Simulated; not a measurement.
Reactions of ClF$_{2}$Y, SMILES `[F][Y]([F])[Cl]`.

Computed with an electronic-structure code on PBE0-D4/def2-TZVP structures; ΔE is electronic, products minus reactants. CCSD(T)/CBS is the MP2 limit (def2-TZVPP, def2-QZVPP) plus CCSD(T) − MP2 in def2-TZVPP, frozen cores. Functionals use def2-TZVPP. Elements past krypton have def2 core potentials. For Br, Ga, Te, W, Y outer-core shells are correlated without core-valence functions, which leaves a few kJ/mol of doubt a bond. Scalar relativity is left out up to krypton. Each species was taken in one conformer, which may not be the lowest.

| reaction | CCSD/CBS(def2) (kJ/mol) | HF/CBS(def2) (kJ/mol) | MP2/CBS(def2) (kJ/mol) | PBE-D4 (kJ/mol) |
| --- | --- | --- | --- | --- |
| `[F][Y]([F])[Cl]` + `[NH2][W](=[S])(=[S])[Cl]` → `[NH2][Y]([F])[F]` + `[S]=[W](=[S])([Cl])[Cl]` | 101 | 121 | 78 | 86 |
| `[F][Y]([F])[Cl]` + `N[Si](O)(F)F` → `[NH2][Y]([F])[Cl]` + `O[Si](F)(F)F` | 47 | 45 | 48 | 55 |
| `[F][Y]([F])[Cl]` + `B[Si](C)(F)[SiH3]` → `[CH3][Y]([F])[Cl]` + `B[Si](F)(F)[SiH3]` | 114 | 104 | 120 | 130 |
| `[F][Y]([F])[Cl]` + `O[Si](F)(Cl)Br` → `[OH][Y]([F])[Cl]` + `F[Si](F)(Cl)Br` | 15 | 16 | 15 | 23 |
| `[F][Y]([F])[Cl]` + `N[SiH](O)S` → `[OH][Y]([F])[F]` + `N[SiH](S)Cl` | 57 | 79 | 49 | 45 |
| `[F][Y]([F])[Cl]` + `[OH][Ga]([SH])[SH]` → `[OH][Y]([F])[Cl]` + `[F][Ga]([SH])[SH]` | 21 | 14 | 22 | 23 |
| `[F][Y]([F])[Cl]` + `CC[SiH2][TeH]` → `[CH3][Y]([F])[F]` + `ClC[SiH2][TeH]` | 282 | 301 | 284 | 265 |
| `[F][Y]([F])[Cl]` + `C[Si@H]1C[C@H]1Cl` → `[CH3][Y]([F])[Cl]` + `F[Si@H]1C[C@@H]1Cl` | 132 | 125 | 138 | 143 |
| `[F][Y]([F])[Cl]` + `CC(C)[Si]F` → `[F][Y]([F])[F]` + `CC(C)[Si]Cl` | 36 | 57 | 27 | 17 |

(1) Give the CCSD(T)/CBS values in the same order. (Best estimate.)

Largest T1 diagnostic: 0.022, for `[NH2][W](=[S])(=[S])[Cl]`.

## Answers

(1) Computed: 96, 47, 116, 15, 54, 22, 279, 134, 32 kJ/mol.

Wall times of runs on species here (4 to 13 atoms): PBE-D4/def2-TZVPP single point (26 runs), 1.2 to 3.9 s each on 2 to 4 threads; CCSD(T)/def2-QZVPP single point, 4.6 s on one NVIDIA H100 GPU, with 2 threads; PBE0-D4/def2-TZVP relaxation (26 runs), 6.5 to 81 s each on 2 to 4 threads; PBE0-D4/def2-TZVP vibrational analysis (21 runs), 23 s to 3.3 min each on 2 to 4 threads. They ran on various AMD EPYC, Arm Neoverse and Intel Xeon processors (where recorded). Some hosts and some GPUs were shared, so the times are rough. The program was a development build.
